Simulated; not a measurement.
Values are calculated unless marked as measured or tabulated.
Neutral livermorium, configuration [Rn] 5f14 6d10 7s2 7p4 (a chosen configuration; the ground configuration is not known). Code: a radial shooting solver on a logarithmic mesh with Libxc functionals. Model: scalar-relativistic Kohn-Sham, RPBE, spin-polarised, spherical densities, finite nucleus; open shells are filled with parallel spins first (spin-orbit coupling, left out, can overturn this in heavy ions); Fermi nuclear charge, rms radius 6.12 fm (estimated from 0.836 A^(1/3) + 0.57 fm). Some entries of the table are withheld. Estimate them.

orbital,occ.,eigenvalue (eV),<1/r> (bohr^-1)
1s up,1,-212002.6,206.4
1s down,1,-212002.6,206.4
2s up,1,-43965.59,48.67
2s down,1,-43965.58,48.67
2p up,3,-32114.71,32.97
2p down,3,-32114.70,32.97
3s up,1,-11895.45,17.13
3s down,1,-11895.44,17.13
3p up,3,-8750.631,12.93
3p down,3,-8750.621,12.93
3d up,5,-6985.443,11.54
3d down,5,-6985.434,11.54
4s up,1,-3467.997,7.455
4s down,1,-3467.984,7.455
4p up,3,-2452.348,5.904
4p down,3,-2452.334,5.904
4d up,5,-1781.956,5.256
4d down,5,-1781.942,5.256
4f up,7,-1178.795,4.881
4f down,7,-1178.781,4.881
5s up,1,-938.6729,3.544
5s down,1,-938.6467,3.544
5p up,3,-597.6472,2.843
5p down,3,-597.6241,2.843
5d up,5,-349.9363,2.435
5d down,5,-349.9069,2.435
6s up,1,-190.8571,1.649
6s down,1,-190.7892,1.649
5f up,7,-125.7736,2.020
5f down,7,-125.7330,2.020
6p up,3,-94.2856,(1)
6p down,3,-94.2392,(2)
6d up,5,-26.3966,0.9197
6d down,5,-26.1848,0.9252
7s up,1,-21.7137,(3)
7s down,1,-20.9474,(4)
7p up,3,-5.6201,0.4158
7p down,1,-4.4181,0.4101

Answer. 
(1) 6p up <1/r> (bohr^-1): 1.263
(2) 6p down <1/r> (bohr^-1): 1.263
(3) 7s up <1/r> (bohr^-1): 0.6562
(4) 7s down <1/r> (bohr^-1): 0.6654

The run behind this needed 0.39 s on one thread of AMD EPYC 7R43. The host was shared, so the time is rough.
